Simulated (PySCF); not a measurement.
Spectrum to structure. Method: PySCF, TDDFT PBE0/def2-SVPD, vertical, gas phase, core orbitals frozen in the response. Geometries: PBE0-D3(BJ)/def2-SVP, one conformer each. Relativistic effects are left out although some hold elements past zinc.

```csv
state,E (eV),λ (nm),f
S1,5.78,214.4,0.016
S2,6.44,192.4,0.020
S3,6.62,187.2,0.020
S4,6.75,183.8,0.021
S5,6.89,180.0,0.039
S6,7.23,171.5,0.016
S7,7.30,169.9,0.030
S8,7.33,169.1,0.044
S9,7.49,165.5,0.026
S10,7.60,163.2,0.0078
```

Orbital energies (eV): HOMO-3 -9.58, HOMO-2 -8.78, HOMO-1 -7.94, HOMO -7.03, LUMO 0.05, LUMO+1 0.47, LUMO+2 0.64.

**Question.** Which candidate is it? All have the formula C2H11GeNSi.
A. `C(N[SiH2][GeH3])C`
B. `C[CH2][Ge@@H]([NH2])[SiH3]`
C. `CN(C)[SiH2][GeH3]`

**Answer.** B. Its S1, at 5.78 eV, is the highest among the candidates; the nearest of the others has S1 at 5.49 eV. S1 is HOMO→LUMO (94%). Löwdin shares by element: HOMO nitrogen 48%, carbon 16% or more, germanium 12%, hydrogen 5% or more (atoms not listed hold the other 19%); LUMO germanium 25%, silicon 16%, nitrogen 10%, hydrogen 8% or more (atoms not listed hold the other 41%). At the same level the other candidates give, for their lowest levels:
- `CCN[SiH2][GeH3]`: 5.49 eV (f 0.003); 5.99 eV (f 0.043); 6.39 eV (f 0.013); 6.50 eV (f 0.013); 6.82 eV (f 0.017); T1 5.17 eV; HOMO -6.76, LUMO 0.07 eV
- `CN(C)[SiH2][GeH3]`: 5.20 eV (f 0.005); 5.69 eV (f 0.022); 5.93 eV (f 0.045); 6.08 eV (f 0.013); 6.56 eV (f 0.001); T1 4.96 eV; HOMO -6.39, LUMO 0.11 eV

Shape of the structure used: `[CH3:1][CH2:2][Ge@@H:3]([NH2:4])[SiH3:5]`: C1–C2–Ge3–N4 -60°, H–N4–Ge3–C2 -58°, H–N4–Ge3–C2 67°.
Triplets come from the Tamm–Dancoff approximation.

Without π bonds the low states are Rydberg-like; a valence basis with one diffuse set may place them up to an eV too high.

Timing: 3 timed runs behind this (TDDFT PBE0/def2-SVPD; inputs of 16 atoms) needed 60 s to 2.9 min of wall time each, on one thread of Arm Neoverse V1 or Arm Neoverse V2. The hosts were shared with other jobs, which can slow a run.
